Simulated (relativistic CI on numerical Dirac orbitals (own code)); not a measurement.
# Slater and spin-orbit integrals, Bh XXX

Calculated at this level of theory: Dirac-Coulomb-Breit CI, KLI orbitals optimised for each configuration, model QED (radiative potential, 1s self-energy scaled to tabulated hydrogen-like ionisation energies), unscaled Slater integrals (own radial code, finite nucleus).

Slater integrals F^k, G^k are unscaled and averaged over j, outside the closed core [Kr] 4d10 4f14; ζ comes from projecting the Hamiltonian with its Breit term on Σ l·s of the shell.

- 5s2 5p6 5d9 5f: ζ(5d) = 87196, F^2(5d,5f) = 166050, F^4(5d,5f) = 113540, G^1(5d,5f) = 205450, G^3(5d,5f) = 132170, G^5(5d,5f) = 96704, ζ(5f) = 14770 cm⁻¹; <r>(5d) = 0.5912, <r^2>(5d) = 0.3931, <r>(5f) = 0.639, <r^2>(5f) = 0.463 (bohr units).
- 5s2 5p6 5d9 6s: ζ(5d) = 87690, G^2(5d,6s) = 46280 cm⁻¹; <r>(5d) = 0.59, <r^2>(5d) = 0.3917, <r>(6s) = 0.8453, <r^2>(6s) = 0.7931 (bohr units).
- 5s2 5p6 5d9 5g: ζ(5d) = 87312, F^2(5d,5g) = 160190, F^4(5d,5g) = 106740, G^2(5d,5g) = 138720, G^4(5d,5g) = 99518, G^6(5d,5g) = 75961, ζ(5g) = 1026.2 cm⁻¹; <r>(5d) = 0.5909, <r^2>(5d) = 0.3929, <r>(5g) = 0.6969, <r^2>(5g) = 0.5469 (bohr units).

Averages of the first 10 configurations, taken without configuration mixing, which lowers the lowest level and can move excited configurations by several eV; other configurations of the list can lie among them:

| Configuration | Parity | States | Average energy above the lowest level (eV) |
| --- | --- | --- | --- |
| 5s2 5p6 5d10 | even | 1 | 0.0 |
| 5s2 5p6 5d9 5f | odd | 140 | 195.8 |
| 5s2 5p6 5d9 6s | even | 20 | 206.8 |
| 5s2 5p6 5d9 5g | even | 180 | 384.3 |
| 5s2 5p5 5d10 5f | even | 84 | 428.4 |
| 5s2 5p6 5d9 6p | odd | 60 | 295.5 |
| 5s2 5p5 5d10 5g | odd | 108 | 617.2 |
| 5s 5p6 5d10 5f | odd | 28 | 644.8 |
| 5s2 5p6 5d9 6d | even | 100 | 391.8 |
| 5s2 5p5 5d10 6s | odd | 12 | 440.5 |

Run time: the run behind this took 1.5 s of wall time on one thread of Arm Neoverse N1. The host was shared with other jobs, which can slow a run.
